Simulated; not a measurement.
The numbers below are computed, except where a source is named.
Species: Tm II. Configuration: [Xe] 4f13 6s1.

Code: a radial shooting solver on a logarithmic mesh with Libxc functionals. Model: Dirac Kohn-Sham, PBE, spin-unpolarised, spherical densities, finite nucleus; open shells are shared between the two j in proportion to 2j + 1; Fermi nuclear charge, rms radius 5.2256 fm.

Energy parts (hartree):
total: -13580.4516
kinetic: 15033.8360
electron-nucleus: -33643.3519
Hartree: 5315.7891
exchange-correlation: -286.7248

Orbitals (lengths in bohr, moments of r in powers of bohr; <r^-3> diverges for s and p1/2; r(90%) holds 90 % of the orbital's charge):
orbital     occ.  eigenvalue (hartree)  r(90%)      <r>  <r^-3>   <1/r>  small-component weight
1s1/2          2             -2175.914  0.0363  0.02001       -   79.07                6.68e-02
2s1/2          2             -367.1111   0.131  0.08430       -   19.05                1.50e-02
2p1/2          2             -349.9672   0.116  0.07008       -   19.03                1.50e-02
2p3/2          4             -313.9467   0.126  0.07746   12820   16.42                1.38e-02
3s1/2          2             -82.69180   0.324   0.2205       -   6.979                4.84e-03
3p1/2          2             -75.13803   0.316   0.2103       -   6.895                4.78e-03
3p3/2          4             -67.53188   0.335   0.2241    2813   6.228                4.42e-03
3d3/2          4             -54.63075   0.307   0.1973   480.3   6.114                4.31e-03
3d5/2          6             -52.96842   0.313   0.2016   418.0   5.952                4.20e-03
4s1/2          2             -16.48401   0.716   0.4978       -   2.919                1.56e-03
4p1/2          2             -13.44463   0.737   0.5062       -   2.810                1.48e-03
4p3/2          4             -11.72827   0.783   0.5381   635.0   2.578                1.34e-03
4d3/2          4              -6.72534   0.850   0.5652   93.02   2.356                1.16e-03
4d5/2          6              -6.41313   0.868   0.5765   79.45   2.299                1.12e-03
5s1/2          2              -2.20423    1.78    1.231       -   1.084                3.11e-04
5p1/2          2              -1.38544    2.05    1.392       -  0.9481                2.42e-04
5p3/2          4              -1.17541    2.23    1.506   75.71  0.8655                2.07e-04
4f5/2    5.57143              -0.38262    1.39   0.7942   11.76   1.706                6.73e-04
4f7/2    7.42857              -0.33864    1.44   0.8165   11.16   1.673                6.53e-04
6s1/2          1              -0.33679    5.24    3.587       -  0.3502                3.65e-05
5d3/2          0              -0.24770    4.49    2.747   3.263  0.4811                6.30e-05
5d5/2          0              -0.23730    4.65    2.848   2.647  0.4629                5.82e-05
6p1/2          0              -0.21384    6.64    4.520       -  0.2754                2.28e-05
6p3/2          0              -0.19780    7.03    4.804   5.993  0.2586                2.07e-05

The highest occupied level is 6s1/2 at -9.164 eV. The electron density at the nucleus is 9.497e+05 e/bohr^3. Summed over all electrons, <r^2> = 51.74 bohr^2, which gives a Langevin (diamagnetic) susceptibility term of -41 x 10^-6 cm^3/mol.

Run time: the calculation behind this took 0.22 s of wall time on one thread (processor not recorded).
